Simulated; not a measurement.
Reactions of `N[Si]1(F)C=N1`.

Program: an electronic-structure code. Geometries: PBE0-D4/def2-TZVP. ΔE: electronic, gas phase. CCSD(T)/CBS is the MP2 limit (def2-TZVPP, def2-QZVPP) plus CCSD(T) − MP2 in def2-TZVPP, frozen cores. This one scheme is used for every species, atoms too. No spin–orbit coupling; open shells (•) take unrestricted orbitals. Spin–orbit coupling would lower the free atoms: a little for C, F, Si. Elements past krypton have def2 core potentials. Bonds to Sn are less sure, by a few kJ/mol each and by 10 to 20 or more in all where they break to atoms, as the def2 sets lack core-valence functions. One conformer a species, not always the lowest.

Question: Order these by ΔE at CCSD(T)/CBS, lowest first. (An estimate is asked.)
A. `N[Si]1(F)C=N1` + H₂ → `F[SiH]1C=N1` + NH₃
B. `N[Si]1(F)C=N1` + `BC` → `CB[Si]1(N)C=N1` + H–F
C. `N[Si]1(F)C=N1` + ethane → `CC[Si]1(F)C=N1` + NH₃
D. `N[Si]1(F)C=N1` → C• + F• + 3 H• + 2 N• + Si•
E. `N[Si]1(F)C=N1` + H₂O → `O[Si]1(F)C=N1` + NH₃
F. `N[Si]1(F)C=N1` + H₂ → `N[SiH]1C=N1` + H–F
G. `N[Si]1(F)C=N1` + `C[S][SnH3]` → `N[SiH]1C=N1` + `FC[S][SnH3]`

Answer: E (-7.3 kcal/mol), A (+11.0 kcal/mol), C (+14.4 kcal/mol), F (+27.5 kcal/mol), B (+33.2 kcal/mol), G (+52.5 kcal/mol), D (+757.9 kcal/mol).

Largest T1 diagnostic: 0.018, for `CB[Si]1(N)C=N1`.

Wall-clock times of runs on species here (2 to 13 atoms): PBE0-D4/def2-TZVPP single point (14 runs), 0.05 to 4.6 s each; PBE0-D4/def2-TZVP vibrational analysis (12 runs), 0.15 s to 2.9 min each. They ran on 2 to 4 threads of various AMD EPYC, Arm Neoverse and Intel Xeon processors (where recorded). Some hosts were shared, and the program was a development build.
